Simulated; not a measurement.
## Abstraction of Cl: CHBrCl2 + C2HF2 → CHBrCl + C2HClF2

Species: CHBrCl2 `ClC(Cl)Br`, singlet; C2HF2 `F/[C]=C\F`, doublet; CHBrCl `Cl[CH]Br`, doublet; C2HClF2 `F/C=C(\F)Cl`, singlet. A radical takes Cl: the energy is the difference in strength between two C–Cl bonds in different surroundings.

Shapes, held fixed at every level: PBE0-D4/def2-TZVP. Programs: an electronic-structure code. The zero-point and thermal change to 298 K, harmonic and unscaled (PBE0-D4/def2-TZVP), is -1.9 kJ/mol.

| level | kind | ΔH(298 K) (kJ/mol) | core time (sum over the molecules) |
| --- | --- | --- | --- |
| HF/def2-SVP | Hartree–Fock | -83.1 | – |
| SPW92/def2-TZVPP | LDA | -109.3 | 11 s |
| r2SCAN-D4/def2-TZVPP | meta-GGA | -99.9 | 41 s |
| B3LYP-D4/def2-TZVPP | global hybrid | -97.3 | 31 s |
| BHLYP-D4/def2-TZVPP | global hybrid | -98.7 | 23 s |
| wB97M-V/def2-TZVPP | range-separated hybrid | -97.7 | 82 s |
| wB97X-V/def2-TZVPP | range-separated hybrid | -99.3 | 57 s |
| B2PLYP/def2-TZVPP | double hybrid | -98.2 | 36 s |

B2PLYP/def2-TZVPP gives ΔH(298 K) = -98.2 kJ/mol; the levels span -109.3 to -83.1. The median of the levels is -98.4. No measured value is set beside it here. Spin contamination: C2HF2 (⟨S²⟩ up to 0.94). Open shells run unrestricted unless RO is named. Relativity is left out for Br unless named. Correlated rows may include outer-core shells of Br, which these sets cover unevenly. Core time is wall time times threads, on shared x86 and Arm servers, and rough.

Timing: 36 timed runs behind this (inputs of 4 to 6 atoms) needed 0.45 to 70 s of wall time each (median 3.6 s), on 2 to 4 threads of Arm Neoverse V1 (where recorded). Among them: BHLYP-D4/def2-TZVPP single point (4 runs), 0.95 to 3.6 s each; PBE0-D4/def2-TZVP vibrational analysis (4 runs), 32 to 70 s each. The times give a sense of scale, and aren't a controlled comparison. Some hosts were shared, so the times are rough. The program was a development build.
